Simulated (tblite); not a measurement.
Species: C₅H₉NSeSi.
Numbering: `[N:1]#[C:2][C@@H:3]1[CH2:4][CH2:5][SiH2:6][Se:7][CH2:8]1` (hydrogens: H9 on C3; H10, H11 on C4; H12, H13 on C5; H14, H15 on Si6; H16, H17 on C8)

Computed with GFN2-xTB (tblite), gas phase: L-BFGS steps from a force-field or distance-geometry start until the largest atomic force falls under 0.01 eV/Å.

Step 0: E = -628.6561 eV
```
atom  x, y, z in Å  |  force x, y, z in eV/Å
N1     -3.5111   -1.0613    0.3297    0.879   0.348  -0.295
C2     -2.4668   -0.7004    0.0117    0.180  -0.025   0.096
C3     -1.1070   -0.2591   -0.3687   -0.718   0.213   0.012
C4     -0.0690   -0.9845    0.4872   -0.063  -1.127   0.827
C5      1.3587   -0.8859   -0.0417    0.070  -0.627  -0.342
Si6     1.9599    0.8806   -0.0358    0.827   0.715   0.060
Se7     0.4433    2.0585   -1.2436    0.130   0.199  -0.019
C8     -1.0299    1.2826   -0.2192   -0.964  -0.195   0.333
H9     -0.9720   -0.5329   -1.4392   -0.052   0.127   0.432
H10    -0.1057   -0.6213    1.5487   -0.048  -0.162  -0.830
H11    -0.3232   -2.0776    0.5270   -0.055   0.739  -0.006
H12     1.3973   -1.2753   -1.0873    0.002   0.038   0.746
H13     2.0375   -1.4918    0.5901   -0.463   0.116  -0.428
H14     2.0041    1.3819    1.3459   -0.060   0.031  -0.067
H15     3.2910    0.9802   -0.6523   -0.262   0.063   0.006
H16    -0.9527    1.5704    0.8582    0.057  -0.179  -0.738
H17    -1.9615    1.7480   -0.6205    0.542  -0.275   0.212
```

Task: Estimate the geometry and energy of step 1. (The exact step hangs on the optimiser's Hessian estimate; all steps are aligned on step 0, rigid shifts and turns removed.)

Result: E = -628.7433 eV, largest force 1.448 eV/Å
```
atom  x, y, z in Å  |  force x, y, z in eV/Å
N1     -3.4986   -1.0563    0.3254   -0.602  -0.176   0.169
C2     -2.4643   -0.7008    0.0131    1.352   0.414  -0.312
C3     -1.1172   -0.2560   -0.3686   -0.191  -0.044   0.258
C4     -0.0699   -1.0006    0.4991   -0.039  -0.195  -0.022
C5      1.3597   -0.8949   -0.0466   -0.130   0.049   0.055
Si6     1.9717    0.8908   -0.0350    0.354   0.235   0.062
Se7     0.4452    2.0613   -1.2439    0.038   0.125   0.062
C8     -1.0437    1.2798   -0.2144   -0.366  -0.312   0.094
H9     -0.9727   -0.5311   -1.4330   -0.059   0.109   0.329
H10    -0.1064   -0.6236    1.5368   -0.034  -0.087  -0.385
H11    -0.3239   -2.0670    0.5269   -0.192   0.094   0.049
H12     1.3973   -1.2748   -1.0766   -0.004  -0.122   0.314
H13     2.0309   -1.4901    0.5840   -0.236  -0.058  -0.261
H14     2.0033    1.3823    1.3449   -0.041   0.063   0.012
H15     3.2873    0.9811   -0.6522   -0.030   0.090  -0.091
H16    -0.9519    1.5678    0.8476    0.041  -0.099  -0.395
H17    -1.9538    1.7441   -0.6175    0.139  -0.088   0.063
```

The energy changes by -0.0872 eV. The first-order estimate −F·Δx gives -0.1417 eV and the mean of the old and new forces, exact on a quadratic surface, -0.0868 eV. The step makes an angle of 0° with the force vector and moves no atom by more than 0.020 Å.

The cost below is that of the whole relaxation. On one thread of an Intel Xeon at 2.50 GHz, on a shared host, this took 1.4 s wall.
